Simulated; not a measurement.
The numbers below are computed, except where a source is named.
Question: These are the eigenvalues of the occupied orbitals of an atom or ion with whole-number occupations (eV). Level of theory: non-relativistic Kohn-Sham, LB94 model potential, spin-polarised, spherical densities, point nucleus (a radial shooting solver on a logarithmic mesh with Libxc functionals).

| orbital | eigenvalue |
|---|---|
| 1s | -110849.1 |
| 2s | -25373.62 |
| 2p | -24906.81 |
| 3s | -10818.84 |

Which element is it, and in what charge state? The configuration may be excited. Open shells, if any, are filled with parallel spins first.

Answer: Z = 93, neptunium, charge +81: Np81+ in [Ne] 3s2. The list shows which subshells hold electrons but not how many an open one holds; the 1s level, -4073.6 hartree, gives Z - s = 90.3 by -(Z - s)^2/2, which with screening narrows Z to a few neighbours, and the depths of the outer levels then fix element, charge and occupations together.

The calculation behind this took 0.17 s on one thread (processor not recorded).
